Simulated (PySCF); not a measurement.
Screening by computed properties: pick the candidate that meets the target.

All species are isolated and taken at one optimised geometry (atoms past krypton carry core potentials, spin–orbit coupling is left out). Electronic properties by PySCF.

The conformers computed, where there is a choice (atom-mapped SMILES and torsion angles):
- `[CH2:1]=[CH:2]/[CH:3]=[CH:4]\[C:5](=[CH2:6])[CH2:7][CH3:8]`: C1–C2–C3–C4 180°, C3–C4–C5–C6 173°, C4–C5–C7–C8 -71°
- `[F:1][C:2]([F:3])([F:4])[CH:5]1[CH:6]=[CH:7][PH2+:8][CH:9]=[CH:10]1`: F1–C2–C5–C6 66°

Task: Wanted: HOMO energy above -7.5 eV (CAM-B3LYP/def2-SVPD) and lowest singlet excitation below 4.5 eV (TDDFT CAM-B3LYP/def2-SVPD), at PBE0-D3(BJ)/def2-SVP geometries. Which candidate meets both?
A. `[CH3][Ti]([CH3])([CH3])[F]`
B. `C[Te](C)(C)C`
C. `C[CH2][GeH2][CH2]C`
D. `C=C/C=C\C(=C)CC`
E. `FC(F)(F)C1C=C[PH2+]C=C1`
F. `[CH3][SnH]([NH]C(C)(C)C)[CH3]`

Result: B. Computed values:
| species | HOMO energy | lowest singlet excitation |
| --- | --- | --- |
| FC(F)(F)C1C=C[PH2+]C=C1 | -14.44 eV | 6.37 eV |
| [CH3][Ti]([CH3])([CH3])[F] | -9.40 eV | 3.75 eV |
| C[CH2][GeH2][CH2]C | -9.17 eV | 7.43 eV |
| [CH3][SnH]([NH]C(C)(C)C)[CH3] | -7.59 eV | 5.68 eV |
| C=C/C=C\C(=C)CC | -7.36 eV | 4.85 eV |
| C[Te](C)(C)C | -6.45 eV | 4.08 eV |

Task: Wanted: static isotropic polarisability below 84 au (CAM-B3LYP/def2-SVPD) and lowest triplet excitation (Tamm–Dancoff) below 5 eV (TDA CAM-B3LYP/def2-SVPD), at PBE0-D3(BJ)/def2-SVP geometries. Which candidate meets both?
A. `C[Te](C)(C)C`
B. `[CH3][SnH]([NH]C(C)(C)C)[CH3]`
C. `FC(F)(F)C1C=C[PH2+]C=C1`
D. `C[CH2][GeH2][CH2]C`
E. `C=C/C=C\C(=C)CC`
F. `[CH3][Ti]([CH3])([CH3])[F]`

Result: F. Computed values:
| species | static isotropic polarisability | lowest triplet excitation (Tamm–Dancoff) |
| --- | --- | --- |
| [CH3][Ti]([CH3])([CH3])[F] | 79.2 au | 3.47 eV |
| C[CH2][GeH2][CH2]C | 82.7 au | 7.27 eV |
| FC(F)(F)C1C=C[PH2+]C=C1 | 85.4 au | 4.20 eV |
| C[Te](C)(C)C | 104.1 au | 3.73 eV |
| C=C/C=C\C(=C)CC | 112.1 au | 2.55 eV |
| [CH3][SnH]([NH]C(C)(C)C)[CH3] | 123.2 au | 5.22 eV |

Run times: 6 timed runs behind this (TDDFT CAM-B3LYP/def2-SVPD; inputs of 14 to 25 atoms) needed 63 s to 5.4 min of wall time each (median 3.1 min), on one thread of various Arm Neoverse and Intel Xeon processors (where recorded). Some hosts were shared with other jobs, which can slow a run.
